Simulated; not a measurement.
`FC[SiH]([SiH3])S` + NH₃ → `NC[SiH]([SiH3])S` + H–F  (substitution at a C–F bond)

Calculated with an electronic-structure code (gas phase, PBE0-D4/def2-TZVP geometries, no zero-point term in ΔE). CBS: MP2 limit from def2 TZ/QZ plus the TZ coupled-cluster correction, frozen cores. This one scheme is used for every species. DFT in def2-TZVPP. B3LYP here is the variant with VWN-RPA as its local correlation; programs differ in this. One conformer a species, not always the lowest.

`FC[SiH]([SiH3])S`:

Cartesian coordinates in Å:
```
F -1.779 1.047 1.479
C -1.381 1.226 0.158
Si -0.446 -0.319 -0.429
Si 1.404 -0.756 0.932
S 0.191 0.196 -2.416
H -0.744 2.115 0.106
H -2.274 1.410 -0.448
H -1.385 -1.475 -0.448
H 2.252 -1.785 0.270
H 2.200 0.490 1.092
H 0.994 -1.259 2.270
H 0.967 -0.890 -2.565
```

NH₃:

Z-matrix (Å, degrees):
```
N
H 1 1.013
H 1 1.013 2 107.1
H 1 1.013 2 107.1 3 -114.5
```

`NC[SiH]([SiH3])S`:

Cartesian coordinates in Å:
```
N -1.957 1.360 -0.653
C -1.090 0.203 -0.796
Si -0.042 -0.016 0.754
Si 1.521 -1.741 0.511
S 1.000 1.813 1.210
H -1.412 2.191 -0.453
H -2.486 1.535 -1.497
H -1.702 -0.703 -0.888
H -0.426 0.219 -1.676
H -0.910 -0.223 1.942
H 2.530 -1.342 -0.510
H 2.219 -1.989 1.799
H 0.876 -3.005 0.059
H 1.877 1.698 0.198
```

H–F:

Cartesian coordinates in Å:
```
F 0.005 -0.199 0.415
H -0.005 0.199 -0.415
```

```
        level  ΔE (kJ/mol)
      PBE0-D4        -26.8
     B3LYP-D4        -18.1
 HF/CBS(def2)         -7.9
MP2/CBS(def2)        -38.5
```

What does CCSD(T)/CBS give? (An estimate is asked.)

The program gave: -29.6 kJ/mol. The listed levels differ from it by 2.8, 11.5, 21.7, -8.9 kJ/mol.

Largest T1 diagnostic among the species: 0.012.

From PBE to PBE0 (25 % exact exchange), in def2-TZVPP and without D4, ΔE moves by −4.6 kJ/mol. In def2-TZVPP, CCSD(T) changes the Hartree–Fock value by −19.5 kJ/mol (the triples alone add −2.1 kJ/mol) and MP2 changes it by −28.4 kJ/mol.

CCSD(T)/CBS has its own doubt, a few kJ/mol and more with outer-core shells, so smaller differences from it don't rank the levels.

Wall-clock times of runs on species here (2 to 14 atoms): PBE0-D4/def2-TZVPP single point (4 runs), 0.15 to 4.4 s each on 2 to 4 threads, plus one NVIDIA H100 GPU for one of the runs; B3LYP-D4/def2-TZVPP single point (4 runs), 0.25 to 7 s each on 2 to 4 threads, plus one NVIDIA H100 GPU for one of the runs; PBE0-D4/def2-TZVP vibrational analysis (3 runs), 1.2 s to 3.3 min each on 2 to 4 threads; PBE0-D4/def2-TZVP relaxation (4 runs), 0.76 to 75 s each on 2 to 4 threads, plus one NVIDIA H100 GPU for one of the runs. They ran on AMD EPYC 7R13 or Arm Neoverse V2 (where recorded). Some hosts and some GPUs were shared, and the program was a development build.
